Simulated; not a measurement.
Np+, configuration [Rn] 5f(5/2: 4, 7/2: 0) 7s1 7p(1/2: 1, 3/2: 0) (not the ground configuration). Method: Dirac Kohn-Sham, PBE, spin-unpolarised, spherical densities, finite nucleus; Fermi nuclear charge, rms radius 5.7436 fm; computed with a radial shooting solver on a logarithmic mesh with Libxc functionals.

Normalised radial functions P(r) = r R(r) (large component), r in bohr:

r	6s1/2	7p1/2
0.0005377	0.0459	0.0022
0.0007464	0.0572	0.0029
0.001036	0.0704	0.0039
0.001427	0.0851	0.0052
0.001981	0.1012	0.0072
0.00275	0.1168	0.0099
0.003817	0.1289	0.0139
0.005257	0.1325	0.0193
0.007297	0.1207	0.0269
0.01013	0.0848	0.0367
0.01406	0.0185	0.0477
0.01937	-0.0712	0.0567
0.02688	-0.1628	0.0575
0.03732	-0.1973	0.0402
0.0518	-0.1092	-0.0014
0.07134	0.0950	-0.0544
0.09904	0.2714	-0.0808
0.1375	0.1651	-0.0305
0.1908	-0.2169	0.0751
0.2628	-0.3751	0.1073
0.3648	0.0664	-0.0197
0.5065	0.5530	-0.1602
0.7031	0.2138	-0.0762
0.976	-0.6533	0.1734
1.344	-1.0122	0.2608
1.866	-0.6843	0.0325
2.59	-0.2411	-0.3358
3.596	-0.0425	-0.5513
4.952	-0.0034	-0.4780
6.874	-0.0001	-0.2367
9.542	0.0000	-0.0616
13.25	0.0000	-0.0069

6s1/2: eigenvalue -57.898 eV, 5 radial nodes at r = 0.0151, 0.0623, 0.160, 0.353, 0.764 bohr, <r> = 1.44 bohr, 90 % of the charge inside 2.04 bohr. 7p1/2: eigenvalue -7.071 eV, 5 radial nodes at r = 0.0514, 0.152, 0.352, 0.781, 1.92 bohr, <r> = 4.37 bohr, 90 % of the charge inside 6.29 bohr.

Timing: the run behind this took 0.19 s of wall time on one thread (processor not recorded).
